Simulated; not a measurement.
Isoelectronic series with 32 electrons, all held in the configuration [Ar] 3d10 4s2 4p2, which need not be the ground one along the series. Method: scalar-relativistic Kohn-Sham, BLYP, spin-polarised, spherical densities, point nucleus; open shells are filled with parallel spins first (spin-orbit coupling, left out, can overturn this in heavy ions); computed with a radial shooting solver on a logarithmic mesh with Libxc functionals. Total energies (hartree) and orbital eigenvalues (hartree) (* marks an orbital that is empty in some or all of the ions):

ion    E (hartree)   4p down*      4p up    4s down
No70+  -32050.6720  -194.6471  -195.2774  -217.5593
Rf72+  -33626.4312  -205.5081  -206.1553  -230.7261
Sg74+  -35262.2403  -216.7005  -217.3646  -244.4757
Hs76+  -36961.8652  -228.2285  -228.9097  -258.8453
Ds78+  -38729.6898  -240.0964  -240.7948  -273.8776
Cn80+  -40570.8757  -252.3086  -253.0242  -289.6230
Fl82+  -42491.5805  -264.8693  -265.6024  -306.1412
Lv84+  -44499.2628  -277.7831  -278.5338  -323.5038

Timing: 8 timed runs behind this took 0.23 to 0.24 s of wall time each (median 0.23 s), on one thread (processor not recorded).
